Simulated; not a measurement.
Reactions of Cl$_{2}$FH$_{3}$O$_{2}$Si$_{2}$ (`O[SiH2]O[Si](F)(Cl)Cl`).

Gas-phase electronic energies from the program, PBE0-D4/def2-TZVP geometries. CCSD(T)/CBS is the MP2 limit (def2-TZVPP, def2-QZVPP) plus CCSD(T) − MP2 in def2-TZVPP, frozen cores. This one scheme is used for every species. DFT in def2-TZVPP. No spin–orbit coupling; open shells (•) take unrestricted orbitals. Elements past krypton have def2 core potentials. For Ge, I, Se outer-core shells are correlated without core-valence functions, which leaves a few kJ/mol of doubt a bond. Scalar relativity is left out up to krypton. One conformer a species, not always the lowest.

```
                                                                        reaction  PBE-D4 (kcal/mol)  CCSD(T)/CBS(def2) (kcal/mol)
                    `O[SiH2]O[Si](F)(Cl)Cl` + HI → `F[Si](Cl)(Cl)I` + `O[SiH2]O`                9.6                          13.1
                      `O[SiH2]O[Si](F)(Cl)Cl` → `[O][Si](F)(Cl)Cl`• + `O[SiH2]`•              134.7                         147.7
                   `O[SiH2]O[Si](F)(Cl)Cl` + H₂S → `F[Si](S)(Cl)Cl` + `O[SiH2]O`               13.0                          17.5
     `O[SiH2]O[Si](F)(Cl)Cl` + `N[SiH2]F` → `F[SiH2]N[Si](F)(Cl)Cl` + `O[SiH2]O`               12.0                          13.5
                   `O[SiH2]O[Si](F)(Cl)Cl` + H₂S → `O[SiH2]S` + `O[Si](F)(Cl)Cl`               10.9                          15.1
`O[SiH2]O[Si](F)(Cl)Cl` + `[SiH3][SeH]` → `O[SiH2][Se][SiH3]` + `O[Si](F)(Cl)Cl`                9.5                          13.2
                            `O[SiH2]O[Si](F)(Cl)Cl` → `O[Si@@H](Cl)O[Si@H](F)Cl`               -4.5                          -4.6
           `O[SiH2]O[Si](F)(Cl)Cl` + `N=C=O` → `O=C=N[Si](F)(Cl)Cl` + `O[SiH2]O`                7.0                           8.1
`O[SiH2]O[Si](F)(Cl)Cl` + `[NH2][AlH2]` → `O[SiH2][NH][AlH2]` + `O[Si](F)(Cl)Cl`               12.8                          14.2
 `O[SiH2]O[Si](F)(Cl)Cl` + `C[S][GeH3]` → `CS[Si](F)(Cl)Cl` + `O[SiH2][O][GeH3]`               15.7                          17.9
```

Largest T1 diagnostic: 0.018, for `N=C=O`.

Wall times of runs on species here (2 to 10 atoms): PBE-D4/def2-TZVPP single point (22 runs), 0.2 to 8.5 s each on 2 to 4 threads, plus one NVIDIA H100 GPU for 2 of the runs; MP2/def2-QZVPP single point (16 runs), 3.8 to 33 s each on 2 to 4 threads, plus one NVIDIA H100 GPU for 3 of the runs; CCSD(T)/def2-QZVPP single point (6 runs), 2.6 to 77 s each on 2 threads, plus one NVIDIA H100 GPU for 2 of the runs; PBE0-D4/def2-TZVP vibrational analysis (18 runs), 2.9 s to 2.9 min each on 2 to 4 threads, plus one NVIDIA H100 GPU for one of the runs. They ran on various AMD EPYC, Arm Neoverse and Intel Xeon processors (where recorded). Some hosts and some GPUs were shared, and the program was a development build.
